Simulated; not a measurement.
Reactions of AlClH6Si2 (`[AlH2][SiH]([SiH3])Cl`).

Program: an electronic-structure code. Geometries: PBE0-D4/def2-TZVP. ΔE: electronic, gas phase. CBS: MP2 limit from def2 TZ/QZ plus the TZ coupled-cluster correction, frozen cores. This one scheme is used for every species. DFT in def2-TZVPP. For Ge outer-core shells are correlated without core-valence functions, which leaves a few kJ/mol of doubt a bond. Scalar relativity is left out up to krypton. One conformer a species, not always the lowest. Close contacts that the SMILES don't draw, and that count in the energies: Al···F 2.01 Å in `CB(F)[NH][AlH2]`.

```csv
reaction,r2SCAN-D4 (kJ/mol),PBE-D4 (kJ/mol)
`[AlH2][SiH]([SiH3])Cl` + `[AlH2][O]C[SiH3]` → `[AlH2][O]C[SiH2][SiH3]` + `[AlH2][SiH2]Cl`,8,7
`[AlH2][SiH]([SiH3])Cl` + H₂ → `[SiH3][SiH2]Cl` + `[AlH3]`,-2,8
`[AlH2][SiH]([SiH3])Cl` + `NB(O)O` → `NB(O)O[SiH3]` + `[AlH2][SiH2]Cl`,-75,-56
`[AlH2][SiH]([SiH3])Cl` + `Cl[B](Cl)[GeH3]` → `[SiH3][GeH2][B](Cl)Cl` + `[AlH2][SiH2]Cl`,-13,-11
`[AlH2][SiH]([SiH3])Cl` + H₂O → `O[SiH3]` + `[AlH2][SiH2]Cl`,-70,-52
`[AlH2][SiH]([SiH3])Cl` + `CN[SiH2]F` → `CN([SiH3])[SiH2]F` + `[AlH2][SiH2]Cl`,-33,-21
`[AlH2][SiH]([SiH3])Cl` + `N[SiH2][GeH3]` → `[AlH2][NH][SiH2][GeH3]` + `[SiH3][SiH2]Cl`,-101,-85
`[AlH2][SiH]([SiH3])Cl` + `[OH][GeH2][SiH3]` → `[SiH3][O][GeH2][SiH3]` + `[AlH2][SiH2]Cl`,-85,-66
`[AlH2][SiH]([SiH3])Cl` + `CB(N)F` → `CB(F)[NH][AlH2]` + `[SiH3][SiH2]Cl`,-85,-65
`[AlH2][SiH]([SiH3])Cl` + `CCCN` → `C[CH]([AlH2])CN` + `[SiH3][SiH2]Cl`,36,42
```

Q: Give the CCSD(T)/CBS values in the same order. (Best estimate.)

A: Computed: 7, -8, -82, -17, -73, -42, -104, -95, -88, 32 kJ/mol.

Largest T1 diagnostic: 0.014, for `[AlH2][O]C[SiH2][SiH3]`.

Wall-clock times of runs on species here (2 to 15 atoms): PBE-D4/def2-TZVPP single point (23 runs), 0.1 to 4.7 s each on 2 to 4 threads, plus one NVIDIA H100 GPU for one of the runs; PBE0-D4/def2-TZVP vibrational analysis (18 runs), 0.15 s to 4.3 min each on 2 to 4 threads. They ran on various AMD EPYC, Arm Neoverse and Intel Xeon processors (where recorded). Some hosts and some GPUs were shared, so the times are rough. The program was a development build.
